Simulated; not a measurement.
Reactions of C₆H₁₂ (`C/C=C(\C)CC`).

Computed with an electronic-structure code on PBE0-D4/def2-TZVP structures; ΔE is electronic, products minus reactants. CCSD(T)/CBS is the MP2 limit (def2-TZVPP, def2-QZVPP) plus CCSD(T) − MP2 in def2-TZVPP, frozen cores. This one scheme is used for every species. Double bonds are as drawn, so ΔE can hold a change between cis and trans. Functionals use def2-TZVPP. B3LYP here is the variant with VWN-RPA as its local correlation; programs differ in this. One conformer a species, not always the lowest.

| reaction | HF/CBS(def2) (kcal/mol) | ωB97M-V (kcal/mol) | B3LYP-D4 (kcal/mol) | B2PLYP (kcal/mol) | CCSD(T)/CBS(def2) (kcal/mol) |
| --- | --- | --- | --- | --- | --- |
| `C/C=C(\C)CC` + `[NH2][Al]([F])[SH]` → `C[S][Al]([NH2])[F]` + `C/C=C/CC` | 4.4 | 6.6 | 6.0 | 5.8 | 6.7 |
| `C/C=C(\C)CC` + `OB([SiH3])Cl` → `COB([SiH3])Cl` + `C/C=C/CC` | 9.5 | 13.4 | 12.0 | 12.1 | 13.7 |
| `C/C=C(\C)CC` → `C/C=C\C(C)C` | 0.7 | 1.4 | 1.7 | 1.4 | 1.1 |
| `C/C=C(\C)CC` → `C=CC(C)CC` | 1.9 | 2.5 | 3.4 | 3.0 | 2.0 |
| `C/C=C(\C)CC` + H–F → `CCF` + `C/C=C\C` | 3.3 | 9.5 | 8.5 | 8.3 | 12.5 |
| `C/C=C(\C)CC` + `C=N` → `C=NCC` + `C/C=C\C` | 1.4 | 4.0 | 3.0 | 2.7 | 4.4 |
| `C/C=C(\C)CC` → `C/C=C\CCC` | 1.4 | 2.2 | 2.4 | 2.4 | 2.2 |

Largest T1 diagnostic: 0.013, for `COB([SiH3])Cl`.

Wall-clock times of runs on species here: PBE0-D4/def2-TZVP vibrational analysis (8 runs), 1.2 s to 2.6 min each. They ran on 2 to 4 threads of various Arm Neoverse and Intel Xeon processors (where recorded). Some shared hosts; development build.
